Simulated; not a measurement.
All-electron atom: the neon ion Ne+ in [He] 2s2 2p5. All-electron calculation, Dirac Kohn-Sham, BLYP, spin-unpolarised, spherical densities, finite nucleus; open shells are shared between the two j in proportion to 2j + 1; Fermi nuclear charge, rms radius 3.0055 fm. Program: a radial shooting solver on a logarithmic mesh with Libxc functionals.

Normalised radial functions P(r) = r R(r) (large component), r in bohr:

r	2p3/2
0.006853	0.0014
0.008437	0.0021
0.01031	0.0031
0.01269	0.0047
0.01562	0.0070
0.01923	0.0104
0.02368	0.0155
0.02916	0.0228
0.03561	0.0330
0.04384	0.0480
0.05398	0.0694
0.06646	0.0991
0.08183	0.1398
0.1007	0.1942
0.124	0.2651
0.1515	0.3503
0.1865	0.4568
0.2297	0.5784
0.2828	0.7078
0.3482	0.8330
0.4286	0.9374
0.5236	1.0002
0.6446	1.0101
0.7936	0.9561
0.9771	0.8432
1.203	0.6876
1.481	0.5134
1.809	0.3522
2.228	0.2116
2.743	0.1099
3.377	0.0473

2p3/2: eigenvalue -32.254 eV, 0 radial nodes, <r> = 0.885 bohr, 90 % of the charge inside 1.53 bohr.

Time and hardware: the calculation behind this needed 0.06 s of wall time on one thread (processor not recorded).
